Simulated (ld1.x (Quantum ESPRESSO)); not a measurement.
Logarithmic derivatives: No (Z = 102), RRKJ

ld1.x (Quantum ESPRESSO) 7.5 input, shortened:

```
&input
   title='No', zed=102., rel=1, dft='BLYP', iswitch=3,
   config='[Rn] 5f14 6d-2 7s2 7p0'
 /
 &inputp
   pseudotype=2, tm=.false., rho0=0.005, lloc=2,
   nlcc=.true.
 /
4
6S  1  0   2.00   0.00  2.05  2.05  0.0
6P  2  1   6.00   0.00  2.65  2.65  0.0
5F  4  3  14.00   0.00  1.00  1.00  0.0
6D  3  2  -2.00  -0.05  2.00  2.00  0.0
 &test
   configts(1)='5f14 6s2 6p6 7s2 7p0'
 /
```

Occupied shells without a wave of their own: 7s. They enter only through the test configuration that unscreens the potential, and ld1.x also counts them in the model core charge.

The phase is arctan(r·u′/u) with u = r·R(r), unwrapped; energies in Ry, scanned from -7 to 5 Ry. A pole is an energy at which the radial function vanishes at the test radius. The pseudo phase is shifted by a multiple of π to meet the all-electron one at the reference energy, and phase errors are pseudo minus all-electron; the curves can meet again beyond the range given. Levels narrower than the energy grid can be missing from the lists of poles.

```csv
channel,radius (bohr),reference energy (Ry),"poles, all-electron","poles, pseudo",unbroken range about the reference energy with phases within 0.05 rad,phase error 1 Ry above the reference energy (rad)
s,2.91,-4.69,"-4.67, 2.05","-4.67, 1.57",below -0.7,-0.000
p,2.91,-1.87,"-1.71, 4.12","-1.71, 3.67",below 0.5,-0.003
d,2.91,-0.05,1.05,1.05,below 3.0,-0.001
f,2.91,-0.41,"-0.36, 4.13","-0.36, 4.51",below 1.4,+0.007
```

The potential misses its own reference levels by up to 0.3 eV. ld1.x takes every shell without a wave as core, so the model core holds the 7s electrons as well and exchange and correlation see them twice. This cancels in the reference configuration, but the file is broken for other ones, and its errors say nothing about a proper core correction.

Phases in the d channel:

```json
{"E (Ry)": "-7.00", "all-electron": "1.440", "pseudo": "1.440"}
{"E (Ry)": "-6.74", "all-electron": "1.438", "pseudo": "1.438"}
{"E (Ry)": "-6.48", "all-electron": "1.435", "pseudo": "1.435"}
{"E (Ry)": "-6.22", "all-electron": "1.432", "pseudo": "1.432"}
{"E (Ry)": "-5.96", "all-electron": "1.429", "pseudo": "1.429"}
{"E (Ry)": "-5.70", "all-electron": "1.426", "pseudo": "1.426"}
{"E (Ry)": "-5.44", "all-electron": "1.422", "pseudo": "1.422"}
{"E (Ry)": "-5.18", "all-electron": "1.418", "pseudo": "1.418"}
{"E (Ry)": "-4.92", "all-electron": "1.414", "pseudo": "1.414"}
{"E (Ry)": "-4.66", "all-electron": "1.410", "pseudo": "1.410"}
{"E (Ry)": "-4.40", "all-electron": "1.405", "pseudo": "1.405"}
{"E (Ry)": "-4.14", "all-electron": "1.399", "pseudo": "1.399"}
{"E (Ry)": "-3.88", "all-electron": "1.393", "pseudo": "1.393"}
{"E (Ry)": "-3.62", "all-electron": "1.387", "pseudo": "1.387"}
{"E (Ry)": "-3.36", "all-electron": "1.379", "pseudo": "1.379"}
{"E (Ry)": "-3.10", "all-electron": "1.371", "pseudo": "1.371"}
{"E (Ry)": "-2.84", "all-electron": "1.361", "pseudo": "1.361"}
{"E (Ry)": "-2.58", "all-electron": "1.350", "pseudo": "1.350"}
{"E (Ry)": "-2.32", "all-electron": "1.337", "pseudo": "1.337"}
{"E (Ry)": "-2.06", "all-electron": "1.321", "pseudo": "1.320"}
{"E (Ry)": "-1.80", "all-electron": "1.300", "pseudo": "1.300"}
{"E (Ry)": "-1.54", "all-electron": "1.274", "pseudo": "1.274"}
{"E (Ry)": "-1.28", "all-electron": "1.240", "pseudo": "1.239"}
{"E (Ry)": "-1.02", "all-electron": "1.189", "pseudo": "1.189"}
{"E (Ry)": "-0.76", "all-electron": "1.109", "pseudo": "1.109"}
{"E (Ry)": "-0.50", "all-electron": "0.960", "pseudo": "0.960"}
{"E (Ry)": "-0.24", "all-electron": "0.608", "pseudo": "0.608"}
{"E (Ry)": "0.02", "all-electron": "-0.288", "pseudo": "-0.288"}
{"E (Ry)": "0.28", "all-electron": "-1.065", "pseudo": "-1.066"}
{"E (Ry)": "0.54", "all-electron": "-1.357", "pseudo": "-1.358"}
{"E (Ry)": "0.80", "all-electron": "-1.492", "pseudo": "-1.493"}
{"E (Ry)": "1.06", "all-electron": "-1.573", "pseudo": "-1.574"}
{"E (Ry)": "1.32", "all-electron": "-1.631", "pseudo": "-1.633"}
{"E (Ry)": "1.58", "all-electron": "-1.680", "pseudo": "-1.683"}
{"E (Ry)": "1.84", "all-electron": "-1.727", "pseudo": "-1.731"}
{"E (Ry)": "2.10", "all-electron": "-1.777", "pseudo": "-1.783"}
{"E (Ry)": "2.36", "all-electron": "-1.837", "pseudo": "-1.847"}
{"E (Ry)": "2.62", "all-electron": "-1.918", "pseudo": "-1.935"}
{"E (Ry)": "2.88", "all-electron": "-2.040", "pseudo": "-2.075"}
{"E (Ry)": "3.14", "all-electron": "-2.256", "pseudo": "-2.333"}
{"E (Ry)": "3.40", "all-electron": "-2.687", "pseudo": "-2.866"}
{"E (Ry)": "3.66", "all-electron": "-3.400", "pseudo": "-3.613"}
{"E (Ry)": "3.92", "all-electron": "-3.956", "pseudo": "-4.079"}
{"E (Ry)": "4.18", "all-electron": "-4.233", "pseudo": "-4.303"}
{"E (Ry)": "4.44", "all-electron": "-4.379", "pseudo": "-4.425"}
{"E (Ry)": "4.70", "all-electron": "-4.467", "pseudo": "-4.500"}
{"E (Ry)": "4.96", "all-electron": "-4.526", "pseudo": "-4.553"}
```

The run behind this needed 5.7 s (wall time) on one thread (processor not recorded).
